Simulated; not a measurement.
Calculated with an electronic-structure code (gas phase, PBE0-D4/def2-TZVP geometries, no zero-point term in ΔE). CCSD(T)/CBS is the MP2 limit (def2-TZVPP, def2-QZVPP) plus CCSD(T) − MP2 in def2-TZVPP, frozen cores. DFT in def2-TZVPP. def2 core potentials past Kr. For In, Mo outer-core shells are correlated without core-valence functions, which leaves a few kJ/mol of doubt a bond. Each species was taken in one conformer, which may not be the lowest.

Consider the redistribution: `[F][Mo]([F])(=[S])([Cl])[Cl]` + `C[O][In]([OH])[OH]` → `C[O][Mo]([F])(=[S])([Cl])[Cl]` + `[OH][In]([OH])[F]`.

`[F][Mo]([F])(=[S])([Cl])[Cl]`:

```xyz
6

F     1.388   -1.168    0.552
Mo    0.079    0.006   -0.004
F     1.202    1.271    0.731
S     0.289    0.171   -2.044
Cl   -1.599    1.440    0.498
Cl   -1.359   -1.721    0.267
```

`C[O][In]([OH])[OH]`:

Cartesian coordinates in Å:
```
C 0.271 1.753 0.763
O 0.058 1.060 -0.444
In -0.153 -0.899 -0.508
O -0.448 -1.787 -2.245
O -0.069 -1.965 1.151
H 1.196 1.449 1.269
H 0.353 2.820 0.530
H -0.555 1.629 1.475
H -0.467 -1.158 -2.971
H -0.187 -2.903 0.979
```

`C[O][Mo]([F])(=[S])([Cl])[Cl]`:

Z-matrix (Å, degrees):
```
Mo
Cl 1 2.301
O 1 1.831 2 85.8
S 1 2.068 2 106.3 3 -104.0
F 1 1.860 2 145.3 3 79.5
Cl 1 2.283 2 85.8 3 153.2
C 3 1.399 1 135.3 2 63.4
H 7 1.091 3 108.5 1 178.0
H 7 1.096 3 108.8 1 -62.5
H 7 1.094 3 110.5 1 57.7
```

`[OH][In]([OH])[F]`:

Z-matrix (Å, degrees):
```
In
O 1 1.958
F 1 1.941 2 117.6
O 1 1.967 2 126.7 3 -180.0
H 2 0.961 1 112.0 3 180.0
H 4 0.962 1 111.4 2 180.0
```

```
         level  ΔE (kJ/mol)
        r2SCAN        -43.5
MP2/def2-TZVPP        -57.8
 HF/def2-QZVPP        -40.3
MP2/def2-QZVPP        -57.8
```

**Question.** What does CCSD(T)/CBS give? (Estimate.)

**Answer.** The program gave: -49.9 kJ/mol. The listed levels differ from it by 6.4, -7.9, 9.6, -7.9 kJ/mol.

Largest T1 diagnostic among the species: 0.024, so the coupled-cluster value is less sure than usual.

The D4 term adds −5.8 kJ/mol with B3LYP and −3.4 kJ/mol with PBE0; it sums over pairs of atoms, weighted by their polarisabilities, and B3LYP, whose exchange is more repulsive, gets the larger term. In def2-TZVPP, CCSD(T) changes the Hartree–Fock value by −8.2 kJ/mol (the triples alone add −3.4 kJ/mol) and MP2 changes it by −16.7 kJ/mol.

B3LYP here is the variant with VWN-RPA as its local correlation; programs differ in this.

CCSD(T)/CBS has its own doubt, a few kJ/mol and more with outer-core shells, so smaller differences from it don't rank the levels.

Wall-clock times of runs on species here (6 to 10 atoms): PBE0-D4/def2-TZVPP single point (4 runs), 2.1 to 8 s each on 2 to 4 threads, plus one NVIDIA H100 GPU for one of the runs; MP2/def2-QZVPP single point (4 runs), 4.1 to 26 s each on 2 to 4 threads, plus one NVIDIA H100 GPU for 2 of the runs; CCSD(T)/def2-TZVPP single point (4 runs), 7 s to 5.5 min each on 2 to 4 threads, plus one NVIDIA H100 GPU for 2 of the runs; PBE0-D4/def2-TZVP vibrational analysis (3 runs), 67 s to 3.2 min each on 2 to 4 threads, plus one NVIDIA H100 GPU for one of the runs. They ran on AMD EPYC 7R13 or Arm Neoverse V2 (where recorded). Some hosts and some GPUs were shared, so the times are rough. The program was a development build.
